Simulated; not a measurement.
Total energies of TiCpCl2(PH3) (C5H8Cl2PTi) from the program at PBE0-D4/def2-TZVP, gas phase (1 Eh = 27.2114 eV = 2625.5 kJ/mol). The reference geometry is relaxed at r2SCAN-D4/def2-SVP.

```
atom   x (Å)   y (Å)   z (Å)
 Ti1  -0.955  -0.284  -0.017
  C2   1.365   0.269  -0.324
  C3   0.596   0.930  -1.320
  C4  -0.048  -0.065  -2.103
  C5   0.329  -1.345  -1.585
  C6   1.206  -1.132  -0.488
  H7   1.988   0.757   0.428
  H8   0.479   2.008  -1.434
  H9  -0.734   0.120  -2.930
 H10  -0.017  -2.315  -1.945
 H11   1.630  -1.909   0.149
Cl12  -1.671  -2.116   1.129
Cl13  -2.711   1.130  -0.274
 P14  -0.426   0.783   2.206
 H15   0.525   0.210   3.094
 H16  -1.536   0.819   3.086
 H17  -0.018   2.139   2.329
```

```
                 state   geometry  energy (Eh)
      charge 0 doublet  reference  -2305.99307
      charge 1 singlet  reference  -2305.74032
     charge -1 triplet  reference  -2306.02102
free Ti atom (triplet)          –   -849.14317
 free C atom (triplet)          –    -37.80537
 free H atom (doublet)          –     -0.50104
free Cl atom (doublet)          –   -459.99739
 free P atom (quartet)          –   -341.13505
```

Task: Work out the vertical ionisation energy to the singlet.

Result: E(charge 1 singlet) − E(charge 0 doublet) = -2305.74032 − (-2305.99307) = 0.25275 Eh = 6.88 eV. For comparison, −ε of the highest occupied level of the spin that leaves is 5.58 eV at this level, 1.30 eV less.

Task: Work out the vertical electron affinity, to the triplet.

Result: E(charge 0 doublet) − E(charge -1 triplet) = -2305.99307 − (-2306.02102) = 0.02795 Eh = 0.76 eV. The basis lacks diffuse functions, which makes affinities too small.

Task: Give the fundamental gap IE − EA, the Mulliken electronegativity (IE + EA)/2 and the hardness (IE − EA)/2.

Result: From the values in Eh: IE − EA = 0.25275 − 0.02795 = 0.22480 Eh = 6.12 eV; (IE + EA)/2 = 3.82 eV; (IE − EA)/2 = 3.06 eV.

Task: What is the binding energy per atom against free atoms?

Result: Atoms: 1 × (-849.14317) + 5 × (-37.80537) + 8 × (-0.50104) + 2 × (-459.99739) + 1 × (-341.13505) = -2303.30817 Eh. Binding: -2303.30817 − (-2305.99307) = 2.68490 Eh = 73.06 eV, or 4.30 eV for each of 17 atoms (no zero-point energy, no counterpoise term).

At PBE0-D4/def2-TZVP the highest occupied level of the charge -1 triplet lies above zero (up to 0.58 eV). By energy differences its removal costs 0.76 eV (vertical, to the charge 0 doublet, at PBE0-D4/def2-TZVP), and other spins of that charge weren't run; self-interaction error and the lack of diffuse functions both raise the level.

Cost: 3 timed runs behind this (PBE0-D4/def2-TZVP single point; inputs of 17 atoms) needed 20 to 96 s of wall time each, on 4 threads of Arm Neoverse V1. Launch command: `dft run in.yaml --threads 4 --pin off --events-out ev --progress --plain --max-ram 6963MiB`. The hosts were shared, and the program was a development build.
